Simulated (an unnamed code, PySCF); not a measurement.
Breaking the O6–H7 bond in AlH5O2 (SMILES O.[OH][AlH2]) (multiplicity 1 held, fragments rigid). Energies count from the point at 0.975 Å.
Geometry at that point (charge 0, multiplicity 1):
```
atom    x (Å)    y (Å)    z (Å)
----  -------  -------  -------
Al     0.6369  -0.3381  -0.2165
H      1.1816  -1.6142   0.5474
H      1.6371   0.6731  -0.9246
O     -0.9788  -0.4324  -0.8683
H     -1.4064  -1.2539  -1.1093
O     -0.1270   0.9155   1.1627
H     -1.0434   0.9007   0.8291
H      0.1975   1.8242   1.1170
```

Unrestricted levels (U-) break spin symmetry where that is lower. Active spaces are followed from a long bond inwards. Levels need not reach the same state.

Frozen-core correlation. Rows in 3-21G, 6-31G* carry no dispersion term and start afresh at each structure (6-31G* with six Cartesian d functions). MP2/6-31G* freezes PySCF's default core.

The values were computed with the unnamed code with Gaussian orbitals; PySCF for 3-21G rows, 6-31G* rows.

Other levels give for the energy at R = 3.121 Å: U-PBE/cc-pV(T+d)Z 111.47; U-B3LYP/cc-pV(T+d)Z 120.90; U-wB97X-V/cc-pV(T+d)Z 129.87; FIC-MRCISD+Q on CASSCF(4,3)/cc-pV(T+d)Z 131.42 kcal/mol.

What do these common cheap choices give for the same quantity: R-HF/3-21G, R-HF/6-31G*, U-HF/6-31G*, R-MP2/6-31G*?

R-HF/3-21G 214.27; R-HF/6-31G* 210.54; U-HF/6-31G* 95.31; R-MP2/6-31G* 159.60 kcal/mol. They span 95.31 to 214.27 kcal/mol.

Doubts at one or more of the structures used: a restricted determinant that unrestricted orbitals would lower (R-HF/3-21G, R-HF/6-31G*, R-MP2/6-31G*); a spin-contaminated determinant (U-HF/6-31G*, U-PBE/cc-pV(T+d)Z, U-B3LYP/cc-pV(T+d)Z, U-wB97X-V/cc-pV(T+d)Z); active orbitals that take no part (FIC-MRCISD+Q on CASSCF(4,3)/cc-pV(T+d)Z).
